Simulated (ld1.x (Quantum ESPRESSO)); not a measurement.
Building the PAW potential for Hg (PBE, scalar-relativistic).

mercury, PAW, made with ld1.x (Quantum ESPRESSO) 7.5 (PBE, scalar-relativistic). Core [Xe] 4f14, reference 5d10 6s2 6p0. Waves: 6s (bound): rcut 1.65, rcutus 1.95 bohr; 6s channel at 0.65 Ry: rcut 1.65, rcutus 1.95 bohr; 6p (bound, empty): rcut 2.40, rcutus 3.15 bohr; 6p channel at 0.75 Ry: rcut 2.40, rcutus 3.15 bohr; 5d (bound): rcut 1.10, rcutus 1.35 bohr; 5d channel at 1.3 Ry: rcut 1.10, rcutus 1.35 bohr. Local part: all-electron potential smoothed inside 1.10 bohr (lloc = -1). Core correction: Bessel-smoothed model core, default radius (core density twice the valence density). Augmentation charge: PSQ, inside the norm-conserving radii.

Problem. Does the generator finish with these settings?

Solution. Yes, a potential is produced and its reference levels are reproduced.

Problem. Estimate the cutoffs (Ry, on a coarse ladder) from which the occupation-weighted sum of valence levels, in a spherical-Bessel basis at the reference potential, stays within 10 and 1 mRy of its value at 400 Ry.

Solution. 60 Ry and 110 Ry.

Problem. What does a ghost test show?

Solution. Ghost states, extra bound levels that the all-electron valence spectrum of the same l lacks: p at -1700.6 eV, s at -335.6 eV. A true bound ghost makes a file unfit for plane-wave use.

Problem. Is the overlap operator S = 1 + Σ q|β⟩⟨β| positive definite (Bessel basis up to 400 Ry)?

Solution. Yes: its lowest eigenvalue is 0.04 (p channel).

Problem. Which valence shell sets the plane-wave cutoff?

Solution. 5d: its level needs 60 Ry to come within 1 mRy, against 12 Ry for 6s.

Problem. Tests: 5d10 6s1 6p0; 5d10 6s0 6p0; 5d9 6s0 6p0; 5d9 6s2 6p1; 5d10 6s0 6p1; 5d9 6s2 6p0; 5d8 6s0 6p0. Which has the largest error in its energy relative to the reference configuration, and how large is it?

Solution. 5d8 6s0 6p0, with -381 meV (all-electron minus pseudo) on +114.95 eV.

Cost: the run behind this needed 2.4 s (wall time) on one thread (processor not recorded).
